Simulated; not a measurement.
Tb, configuration [Xe] 4f9 6s2 (the NIST ground configuration). Calculated with a radial shooting solver on a logarithmic mesh with Libxc functionals: scalar-relativistic Kohn-Sham, PBEsol, spin-polarised, spherical densities, finite nucleus; open shells are filled with parallel spins first (spin-orbit coupling, left out, can overturn this in heavy ions); Fermi nuclear charge, rms radius 5.06 fm.

X-ray form factor f0, the Fourier transform of the density (f0(0) = 65):

sin(theta)/lambda (1/angstrom)  f0 (electrons)
0.05                                    63.666
0.1                                     60.683
0.15                                    57.312
0.2                                     53.878
0.25                                    50.439
0.3                                     47.110
0.4                                     41.163
0.5                                     36.271
0.6                                     32.210
0.8                                     25.834
1                                       21.336
1.25                                    17.744
1.5                                     15.423
2                                       11.836

Timing: the run behind this took 0.16 s of wall time on one thread (processor not recorded).
